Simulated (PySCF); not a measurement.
C5H5Ga, triplet, at the geometry of the source list (the spin is typed, not shown lowest); M062X/STO-3G (PySCF).

Here is a job for PySCF.
```python
from pyscf import gto, scf, dft

mol = gto.M(
    atom='''
Ga    1.429900    0.145800   -1.473400
C     0.375200   -1.042300    0.479500
C    -0.633100   -0.901400   -0.490700
C    -0.915300    0.470000   -0.629500
C    -0.078700    1.176800    0.252400
C     0.720600    0.242300    0.936100
H     0.737800   -1.974900    0.883000
H    -1.183100   -1.706400   -0.952300
H    -1.714800    0.891100   -1.218500
H    -0.124400    2.234800    0.457800
H     1.385900    0.464200    1.755600
''',
    basis='sto-3g',
    charge=0,
    spin=2,
    verbose=4,
)

mf = dft.UKS(mol)
mf.xc = 'm062x'
mf.kernel()
```

It wrote (shortened):

```
PySCF version 2.14.0

[INPUT] verbose = 4
[INPUT] num. atoms = 11
[INPUT] num. electrons = 66
[INPUT] charge = 0
[INPUT] spin (= nelec alpha-beta = 2S) = 2
[INPUT] symmetry False subgroup None
[INPUT] Mole.unit = angstrom
[INPUT] Symbol           X                Y                Z      unit          X                Y                Z       unit  Magmom
[INPUT]  1 Ga     1.429900000000   0.145800000000  -1.473400000000 AA    2.702119385516   0.275522068962  -2.784322471934 Bohr   0.0
[INPUT]  2 C      0.375200000000  -1.042300000000   0.479500000000 AA    0.709025241937  -1.969661539634   0.906123676729 Bohr   0.0
[INPUT]  3 C     -0.633100000000  -0.901400000000  -0.490700000000 AA   -1.196385609462  -1.703399128683  -0.927288609324 Bohr   0.0
[INPUT]  4 C     -0.915300000000   0.470000000000  -0.629500000000 AA   -1.729666321814   0.888171278546  -1.189582595414 Bohr   0.0
[INPUT]  5 C     -0.078700000000   1.176800000000   0.252400000000 AA   -0.148721446003   2.223829703388   0.476966873840 Bohr   0.0
[INPUT]  6 C      0.720600000000   0.242300000000   0.936100000000 AA    1.361736645362   0.457880639982   1.768972625205 Bohr   0.0
[INPUT]  7 H      0.737800000000  -1.974900000000   0.883000000000 AA    1.394239934704  -3.732020123404   1.668628167991 Bohr   0.0
[INPUT]  8 H     -1.183100000000  -1.706400000000  -0.952300000000 AA   -2.235734977973  -3.224628658958  -1.799586188423 Bohr   0.0
[INPUT]  9 H     -1.714800000000   0.891100000000  -1.218500000000 AA   -3.240502358404   1.683934949600  -2.302631282783 Bohr   0.0
[INPUT] 10 H     -0.124400000000   2.234800000000   0.457800000000 AA   -0.235081929896   4.223159943178   0.865116619826 Bohr   0.0
[INPUT] 11 H      1.385900000000   0.464200000000   1.755600000000 AA    2.618971436035   0.877210867023   3.317603184286 Bohr   0.0

nuclear repulsion = 370.809386400772
number of shells = 28
number of NR pGTOs = 144
number of NR cGTOs = 48
basis = sto-3g
ecp = {}

******** <class 'pyscf.dft.uks.UKS'> ********
method = UKS
initial guess = minao
damping factor = 0
level_shift factor = 0
DIIS = <class 'pyscf.scf.diis.CDIIS'>
diis_start_cycle = 1
diis_space = 8
diis_damp = 0
SCF conv_tol = 1e-09
SCF conv_tol_grad = None
SCF max_cycles = 50
direct_scf = True
direct_scf_tol = 1e-13
number electrons alpha = 34  beta = 32
XC library pyscf.dft.libxc version 7.1.2
    S. Lehtola, C. Steigemann, M. J. T. Oliveira, and M. A. L. Marques,  SoftwareX 7, 1–5 (2018)
XC functionals = m062x
    Y. Zhao and D. G. Truhlar,  Theor. Chem. Acc. 120, 215 (2008)
    Y. Zhao and D. G. Truhlar,  Theor. Chem. Acc. 120, 215 (2008)
radial grids:
    Treutler-Ahlrichs [JCP 102, 346 (1995); DOI:10.1063/1.469408] (M4) radial grids

becke partition: Becke, JCP 88, 2547 (1988); DOI:10.1063/1.454033
pruning grids: <function nwchem_prune>
grids dens level: 3
symmetrized grids: False
atomic radii adjust function: <function treutler_atomic_radii_adjust>
small_rho_cutoff = 0
Set gradient conv threshold to 3.16228e-05
tot grids = 140536
init E= -2092.4373685385

cycle= 1 E= -2092.67231954231  delta_E= -0.235  |g|= 0.48  |ddm|= 3.34
cycle= 2 E= -2042.5595860149  delta_E= 50.1  |g|=  3.3  |ddm|= 6.93

cycle= 3 E= -2092.95369230522  delta_E= -50.4  |g|= 0.246  |ddm|= 6.89
cycle= 4 E= -2093.23560247594  delta_E= -0.282  |g|= 0.161  |ddm|= 1.03
cycle= 5 E= -2093.25622674449  delta_E= -0.0206  |g|= 0.169  |ddm|= 0.42
cycle= 6 E= -2093.2660949509  delta_E= -0.00987  |g|= 0.143  |ddm|= 0.121
cycle= 7 E= -2093.28101821181  delta_E= -0.0149  |g|= 0.0779  |ddm|= 0.193
cycle= 8 E= -2093.28567176967  delta_E= -0.00465  |g|= 0.0456  |ddm|= 0.0879
cycle= 9 E= -2093.28727604958  delta_E= -0.0016  |g|= 0.0245  |ddm|= 0.0523
cycle= 10 E= -2093.28775128738  delta_E= -0.000475  |g|= 0.0119  |ddm|= 0.0742
cycle= 11 E= -2093.28791005625  delta_E= -0.000159  |g|= 0.00407  |ddm|= 0.0205
cycle= 12 E= -2093.28793414689  delta_E= -2.41e-05  |g|= 0.00173  |ddm|= 0.00913
cycle= 13 E= -2093.28794778312  delta_E= -1.36e-05  |g|= 0.00168  |ddm|= 0.00659
cycle= 14 E= -2093.2879931058  delta_E= -4.53e-05  |g|= 0.00158  |ddm|= 0.0232
cycle= 15 E= -2093.28805227826  delta_E= -5.92e-05  |g|= 0.00141  |ddm|= 0.0339
cycle= 16 E= -2093.28810631511  delta_E= -5.4e-05  |g|= 0.00128  |ddm|= 0.0361
cycle= 17 E= -2093.28813416918  delta_E= -2.79e-05  |g|= 0.00121  |ddm|= 0.0205
cycle= 18 E= -2093.2881516476  delta_E= -1.75e-05  |g|= 0.00118  |ddm|= 0.0124
cycle= 19 E= -2093.28815860292  delta_E= -6.96e-06  |g|= 0.00118  |ddm|= 0.00467
cycle= 20 E= -2093.28816397852  delta_E= -5.38e-06  |g|= 0.00117  |ddm|= 0.0035
cycle= 21 E= -2093.28817603601  delta_E= -1.21e-05  |g|= 0.00117  |ddm|= 0.00754
cycle= 22 E= -2093.28819227654  delta_E= -1.62e-05  |g|= 0.00116  |ddm|= 0.0104
cycle= 23 E= -2093.28822282344  delta_E= -3.05e-05  |g|= 0.00115  |ddm|= 0.02
cycle= 24 E= -2093.28824667665  delta_E= -2.39e-05  |g|= 0.00113  |ddm|= 0.0167
cycle= 25 E= -2093.28827310722  delta_E= -2.64e-05  |g|= 0.00112  |ddm|= 0.0209
cycle= 26 E= -2093.28828647381  delta_E= -1.34e-05  |g|= 0.00111  |ddm|= 0.0117
cycle= 27 E= -2093.28828495678  delta_E= 1.52e-06  |g|= 0.00111  |ddm|= 0.00116
cycle= 28 E= -2093.28829517469  delta_E= -1.02e-05  |g|= 0.00111  |ddm|= 0.00736
cycle= 29 E= -2093.288324505  delta_E= -2.93e-05  |g|= 0.00109  |ddm|= 0.0211
cycle= 30 E= -2093.28835473643  delta_E= -3.02e-05  |g|= 0.00105  |ddm|= 0.024
cycle= 31 E= -2093.28841531164  delta_E= -6.06e-05  |g|= 0.000875  |ddm|= 0.0523
cycle= 32 E= -2093.2883714451  delta_E= 4.39e-05  |g|= 0.001  |ddm|= 0.0413
cycle= 33 E= -2093.28840615794  delta_E= -3.47e-05  |g|= 0.000828  |ddm|= 0.0323
cycle= 34 E= -2093.28840961111  delta_E= -3.45e-06  |g|= 0.000809  |ddm|= 0.00535
cycle= 35 E= -2093.28841084885  delta_E= -1.24e-06  |g|= 0.000795  |ddm|= 0.00417
cycle= 36 E= -2093.28842074024  delta_E= -9.89e-06  |g|= 0.000758  |ddm|= 0.0114
cycle= 37 E= -2093.28843324603  delta_E= -1.25e-05  |g|= 0.000732  |ddm|= 0.018
cycle= 38 E= -2093.28844061855  delta_E= -7.37e-06  |g|= 0.000716  |ddm|= 0.0107
cycle= 39 E= -2093.28844178144  delta_E= -1.16e-06  |g|= 0.000712  |ddm|= 0.00167
cycle= 40 E= -2093.28844382544  delta_E= -2.04e-06  |g|= 0.000714  |ddm|= 0.00214
cycle= 41 E= -2093.28844190249  delta_E= 1.92e-06  |g|= 0.000711  |ddm|= 0.00304
cycle= 42 E= -2093.28843855212  delta_E= 3.35e-06  |g|= 0.000709  |ddm|= 0.00504
cycle= 43 E= -2093.28843929609  delta_E= -7.44e-07  |g|= 0.000709  |ddm|= 0.000883
cycle= 44 E= -2093.28844004453  delta_E= -7.48e-07  |g|= 0.000708  |ddm|= 0.00104
cycle= 45 E= -2093.28844055295  delta_E= -5.08e-07  |g|= 0.000707  |ddm|= 0.000844
cycle= 46 E= -2093.28844039099  delta_E= 1.62e-07  |g|= 0.000707  |ddm|= 0.00107
cycle= 47 E= -2093.28844205225  delta_E= -1.66e-06  |g|= 0.000708  |ddm|= 0.00177
cycle= 48 E= -2093.28844245795  delta_E= -4.06e-07  |g|= 0.000708  |ddm|= 0.00132
cycle= 49 E= -2093.28844281875  delta_E= -3.61e-07  |g|= 0.000708  |ddm|= 0.000611
cycle= 50 E= -2093.28844379193  delta_E= -9.73e-07  |g|= 0.000708  |ddm|= 0.00123
SCF not converged.
SCF energy = -2093.28844379193 after 50 cycles  <S^2> = 2.0048953  2S+1 = 3.0032618
```

The run did not converge; its last values are not results.
